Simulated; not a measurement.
Wavefunction ladder for C$_{2}$H$_{5}$FNSi (`C=C[Si](N)F`) radical

| atom | x (Å) | y (Å) | z (Å) |
| --- | --- | --- | --- |
| C1 | 0.3088 | 0.8542 | 1.4143 |
| C2 | -0.5997 | 0.9917 | 0.4491 |
| Si3 | -0.7985 | -0.2552 | -0.9087 |
| N4 | 0.4196 | -1.4629 | -0.8446 |
| F5 | -0.5985 | 0.4592 | -2.3365 |
| H6 | 1.0346 | 0.0467 | 1.3961 |
| H7 | 0.3721 | 1.5454 | 2.2503 |
| H8 | -1.3109 | 1.8134 | 0.5068 |
| H9 | 0.8470 | -1.7494 | -1.7125 |
| H10 | 0.3256 | -2.2432 | -0.2143 |

Charge 0, multiplicity 2. The geometry is a stationary point of PBE0-D4/def2-TZVP. It is one conformer, not always the lowest. Frozen core, unrestricted reference, the Gaussian-basis code of the program. CBS rows extrapolate triple and quadruple zeta; past MP2 they add the triple-zeta difference.

```tsv
basis	HF (Eh)	MP2 corr.	CCSD corr.	(T)	CCSD(T) total
def2-TZVPP	-521.62450	-0.87561	-0.91114	-0.03578	-522.57142
def2-QZVPP	-521.64527	-0.94460	–	–	–
CBS(def2)	-521.64813	-0.99571	-1.03124	as TZ	-522.71515
```

Wall-clock times of runs on this molecule (10 atoms): MP2/def2-QZVPP single point, 6 s; PBE0-D4/def2-TZVP relaxation, 31 s. They ran on one NVIDIA H100 GPU, with 2 threads of AMD EPYC 7R13. The hosts and some GPUs were shared, and the program was a development build.
